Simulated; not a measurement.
Consider the formal loss of a carbene: `CCB(F)CC` → `CCB(C)F` + `[CH2]` (triplet).

Calculated with an electronic-structure code (gas phase, PBE0-D4/def2-TZVP geometries, no zero-point term in ΔE). CCSD(T)/CBS adds triple-zeta CCSD(T) − MP2 to the extrapolated MP2 energy (def2 sets, frozen cores). This one scheme is used for every species. DFT in def2-TZVPP. B3LYP here is the variant with VWN-RPA as its local correlation; programs differ in this. HSE06 is defined as in plane-wave codes. Triplets are unrestricted, without spin–orbit coupling. One conformer a species, not always the lowest.

Task: Is it downhill or uphill in electronic energy at CCSD(T)/CBS, and by how much? (Estimate.)

Result: The calculation gave: Uphill: ΔE = +4.41 eV.

Task: What do these levels give: BLYP-D4, B3LYP-D4, CAM-B3LYP-D4, B2PLYP, PBE-QIDH, HSE06, LC-ωPBE, MP2/def2-SVP, SCS-MP2/def2-TZVPP, CCSD(T)/def2-TZVPP, MP2/CBS(def2), CCSD/CBS(def2)? (Best estimate.)

Result: the program gave: BLYP-D4 4.31, B3LYP-D4 4.32, CAM-B3LYP-D4 4.37, B2PLYP 4.29, PBE-QIDH 4.36, HSE06 4.33, LC-ωPBE 4.28, MP2/def2-SVP 4.34, SCS-MP2/def2-TZVPP 4.43, CCSD(T)/def2-TZVPP 4.29, MP2/CBS(def2) 4.53, CCSD/CBS(def2) 4.30 eV.

Largest T1 diagnostic among the species: 0.011.

From PBE to PBE0 (25 % exact exchange), in def2-TZVPP and without D4, ΔE moves by −0.07 eV. The D4 term adds +0.10 eV with B3LYP and +0.06 eV with PBE0; it sums over pairs of atoms, weighted by their polarisabilities, and B3LYP, whose exchange is more repulsive, gets the larger term. In def2-TZVPP, CCSD(T) changes the Hartree–Fock value by +1.41 eV (the triples alone add +0.11 eV) and MP2 changes it by +1.53 eV.

Wall times of runs on species here (3 to 16 atoms): BLYP-D4/def2-TZVPP single point (3 runs), 0.45 to 2.2 s each; CAM-B3LYP-D4/def2-TZVPP single point (3 runs), 0.51 to 4 s each; CCSD(T)/def2-SVP single point (3 runs), 0.46 to 7.5 s each; PBE0-D4/def2-TZVP vibrational analysis (3 runs), 1.9 s to 3.4 min each. They ran on 2 to 4 threads of various AMD EPYC and Intel Xeon processors. The hosts were shared, so the times are rough. The program was a development build.
